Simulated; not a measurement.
Ga(NMe3)F3 (C3H9F3GaN). Total charge 0; singlet. Geometry PBE-D4/def2-SVP, basis def2-TZVP.

```
atom   x (Å)   y (Å)   z (Å)
 Ga1   0.372   0.326  -1.818
  N2  -0.036  -0.032   0.178
  C3   0.903  -1.082   0.636
  C4   0.173   1.243   0.903
  C5  -1.445  -0.484   0.262
  H6   0.736  -1.321   1.709
  H7   1.938  -0.722   0.485
  H8   0.752  -1.987   0.019
  H9   1.219   1.570   0.751
 H10  -0.500   2.009   0.475
 H11  -0.033   1.120   1.988
 H12  -2.097   0.307  -0.154
 H13  -1.562  -1.396  -0.353
 H14  -1.730  -0.696   1.316
 F15   0.066  -1.286  -2.506
 F16   2.071   0.843  -1.715
 F17  -0.828   1.589  -2.175
```

```json
{"run": "A", "HOMO (eV)": "-9.20", "LUMO (eV)": "-0.28"}
{"run": "B", "HOMO (eV)": "-7.69", "LUMO (eV)": "-1.29"}
{"run": "C", "HOMO (eV)": "-8.02", "LUMO (eV)": "-0.89"}
{"run": "D", "HOMO (eV)": "-11.51", "LUMO (eV)": "1.46"}
{"run": "E", "HOMO (eV)": "-10.63", "LUMO (eV)": "0.62"}
```

Question: The runs used CAM-B3LYP, PBE, PBE0, r2SCAN, ωB97M-V. Estimate which is which.

Answer: A PBE0 (25 % exact exchange); B PBE (0 % exact exchange); C r2SCAN (0 % exact exchange); D ωB97M-V (range-separated); E CAM-B3LYP (range-separated). Exact exchange lowers occupied and raises empty levels; among semilocal functionals meta-GGAs tend to open the gap a little, and such runs are hard to tell apart. The gap grows from 6.40 eV (PBE) to 12.96 eV (ωB97M-V).

Time and hardware: 5 timed runs behind this (inputs of 17 atoms) took 21 to 54 s of wall time each (median 25 s), on 4 threads of AMD EPYC. For example: PBE-D4/def2-TZVP single point, 21 s; wB97M-V/def2-TZVP single point, 54 s. The times give a sense of scale, and aren't a controlled comparison. The hosts were shared, so the times are rough. The program was a development build.
